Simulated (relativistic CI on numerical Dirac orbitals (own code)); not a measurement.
## Sensitivity of the levels of Ra XII to α and to the nuclear radius

Method of calculation: Dirac-Coulomb-Breit CI, orbitals from a KLI potential per configuration, derivatives by finite differences, unscaled Slater integrals, QED left out (own radial code, finite nucleus).

CI space (outside the closed core [Kr] 4d10 4f14): 5s2.5p6.5d9, 5s2.5p6.5d8.6s, 5s2.5p6.5d8.5f, 5s2.5p5.5d10, 5s2.5p6.5d7.6s2, 5s2.5p6.5d8.6p, 5s2.5p6.5d7.6s.6p, 5s.5p6.5d10. Levels of other configurations are missing.

With x = (α/α₀)² − 1 an excitation energy changes as ω = ω₀ + qx; K = 2q/ω₀ is the relative enhancement. Terms are leading LS components, so labels can repeat. The field-shift factor is F = δν/δ⟨r²⟩ for the transition from the lowest level.

Lowest level 5s2.5p6.5d9 2D_5/2.

| Level | ω₀ (cm⁻¹) | q (cm⁻¹) | K | F (GHz/fm²) |
| --- | --- | --- | --- | --- |
| 5s2.5p6.5d9 2D_3/2 | 47179 | 46050 | 1.95 | 5.4 |
| 5s2.5p6.5d8.6s 4F_9/2 | 409298 | -213200 | -1.04 | 537 |
| 5s2.5p6.5d8.6s 2F_7/2 | 420194 | -207100 | -0.986 | 523 |
| 5s2.5p6.5d8.6s 2D_5/2 | 426858 | -213000 | -0.998 | 533 |
| 5s2.5p6.5d8.6s 2D_3/2 | 430859 | -209100 | -0.971 | 528 |
| 5s2.5p6.5d8.6s 4P_1/2 | 454833 | -205100 | -0.902 | 534 |
| 5s2.5p6.5d8.6s 4F_7/2 | 458595 | -166600 | -0.727 | 533 |
| 5s2.5p6.5d8.6s 4F_5/2 | 458648 | -165700 | -0.723 | 538 |
| 5s2.5p6.5d8.6s 4P_3/2 | 471660 | -166100 | -0.704 | 541 |
| 5s2.5p6.5d8.6s 4P_5/2 | 473615 | -164000 | -0.692 | 532 |
| 5s2.5p6.5d8.6s 2P_3/2 | 481077 | -162800 | -0.677 | 531 |
| 5s2.5p6.5d8.6s 2G_9/2 | 483656 | -167800 | -0.694 | 536 |
| 5s2.5p6.5d8.6s 2G_7/2 | 485394 | -165300 | -0.681 | 533 |

At this charge energies of transitions that change n are usually good to better than 1 %, and those within a shell (Δn = 0) to a few per cent. Levels and lines within the n = 5 or 6 shells can be off by up to 10 % or somewhat more, and those that change n by about 2 %, since core polarisation is missing.
